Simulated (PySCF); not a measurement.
# J couplings in [C8H9]+

Molfile (atoms numbered from 1):
```
C8H9
     RDKit          3D

 17 17  0  0  0  0  0  0  0  0999 V2000
    2.6534    0.2736   -0.0879 C   0  0  0  0  0  0  0  0  0  0  0  0
    1.4750   -0.5112   -0.4309 C   0  0  0  0  0  0  0  0  0  0  0  0
    0.1415   -0.2575   -0.1252 C   0  0  0  0  0  0  0  0  0  0  0  0
   -0.2758    0.8890    0.6216 C   0  0  0  0  0  0  0  0  0  0  0  0
   -1.6125    1.0834    0.8894 C   0  0  0  0  0  0  0  0  0  0  0  0
   -2.5586    0.1516    0.4264 C   0  0  0  0  0  0  0  0  0  0  0  0
   -2.1796   -0.9820   -0.3079 C   0  0  0  0  0  0  0  0  0  0  0  0
   -0.8444   -1.1888   -0.5829 C   0  0  0  0  0  0  0  0  0  0  0  0
    3.3645   -0.3793    0.4540 H   0  0  0  0  0  0  0  0  0  0  0  0
    3.1926    0.5225   -1.0223 H   0  0  0  0  0  0  0  0  0  0  0  0
    2.4674    1.1847    0.4899 H   0  0  0  0  0  0  0  0  0  0  0  0
    1.6674   -1.4252   -1.0095 H   0  0  0  0  0  0  0  0  0  0  0  0
    0.4622    1.6089    0.9788 H   0  0  0  0  0  0  0  0  0  0  0  0
   -1.9415    1.9550    1.4582 H   0  0  0  0  0  0  0  0  0  0  0  0
   -3.6174    0.3160    0.6450 H   0  0  0  0  0  0  0  0  0  0  0  0
   -2.9354   -1.6887   -0.6549 H   0  0  0  0  0  0  0  0  0  0  0  0
   -0.5245   -2.0647   -1.1533 H   0  0  0  0  0  0  0  0  0  0  0  0
  1  2  1  0
  2  3  1  0
  3  4  2  0
  4  5  1  0
  5  6  2  0
  6  7  1  0
  7  8  2  0
  8  3  1  0
  1  9  1  0
  1 10  1  0
  1 11  1  0
  2 12  1  0
  4 13  1  0
  5 14  1  0
  6 15  1  0
  7 16  1  0
  8 17  1  0
M  CHG  1   2   1
M  END
```

Method: B3LYP/pcJ-1 (without the spin–dipole term)//PBE0-D3(BJ)/def2-SVP, PySCF 2.14.0 with density-fitted response routines; isolated molecule, single conformer, non-relativistic. Couplings are averaged over pairs made equivalent by symmetry, fast rotation or ring inversion, so a value needn't be that of the named pair in this geometry, while other rotamers aren't included; one pair stands for each set, and the list holds a selection of those of at least 1.5 Hz over up to four bonds.

Isotopes: 13C, 1H.

```json
{"pair": "C1, C2", "bonds": "1", "J (Hz)": "40.4"}
{"pair": "C1, H9", "bonds": "1", "J (Hz)": "139.4"}
{"pair": "C2, C3", "bonds": "1", "J (Hz)": "60.2"}
{"pair": "C2, H12", "bonds": "1", "J (Hz)": "167.0"}
{"pair": "C3, C4", "bonds": "1", "J (Hz)": "57.4"}
{"pair": "C4, C5", "bonds": "1", "J (Hz)": "?"}
{"pair": "C4, H13", "bonds": "1", "J (Hz)": "?"}
{"pair": "C5, C6", "bonds": "1", "J (Hz)": "56.5"}
{"pair": "C5, H14", "bonds": "1", "J (Hz)": "184.2"}
{"pair": "C6, H15", "bonds": "1", "J (Hz)": "177.9"}
{"pair": "C2, H9", "bonds": "2", "J (Hz)": "-5.8"}
{"pair": "C5, H15", "bonds": "2", "J (Hz)": "?"}
{"pair": "H9, H10", "bonds": "2", "J (Hz)": "-19.9"}
{"pair": "C1, C4", "bonds": "3", "J (Hz)": "?"}
{"pair": "C2, C5", "bonds": "3", "J (Hz)": "?"}
{"pair": "C2, H13", "bonds": "3", "J (Hz)": "?"}
{"pair": "C3, H9", "bonds": "3", "J (Hz)": "4.5"}
{"pair": "C4, C7", "bonds": "3", "J (Hz)": "5.7"}
{"pair": "C4, H12", "bonds": "3", "J (Hz)": "?"}
{"pair": "C4, H15", "bonds": "3", "J (Hz)": "8.1"}
{"pair": "C4, H17", "bonds": "3", "J (Hz)": "5.0"}
{"pair": "C5, H16", "bonds": "3", "J (Hz)": "7.5"}
{"pair": "C6, H13", "bonds": "3", "J (Hz)": "8.0"}
{"pair": "H9, H12", "bonds": "3", "J (Hz)": "?"}
{"pair": "H13, H14", "bonds": "3", "J (Hz)": "9.2"}
{"pair": "H14, H15", "bonds": "3", "J (Hz)": "8.3"}
```

Estimate the withheld couplings, with signs.

Results:


- 1J(C4,C5) = 61.0 Hz (bond length 1.377 Å)
- 1J(C4,H13) = 178.6 Hz (bond length 1.091 Å, sp2 carbon)
- 2J(C5,H15) = 1.7 Hz (angle at C6 119°)
- 3J(C1,C4) = 3.8 Hz (dihedral angle 0°)
- 3J(C2,C5) = 3.2 Hz (dihedral angle 180°)
- 3J(C2,H13) = 4.2 Hz (mean over equivalent pairs that range from 3.1 to 5.3 Hz in this conformer)
- 3J(C4,H12) = 6.7 Hz (dihedral angle 180°)
- 3J(H9,H12) = 8.9 Hz (mean over equivalent pairs that range from 4.6 to 17.3 Hz in this conformer)

The B3LYP/pcJ-1 indirect spin-spin coupling run behind this (17 atoms in its input) took 82 s of wall time on one thread (processor not recorded).
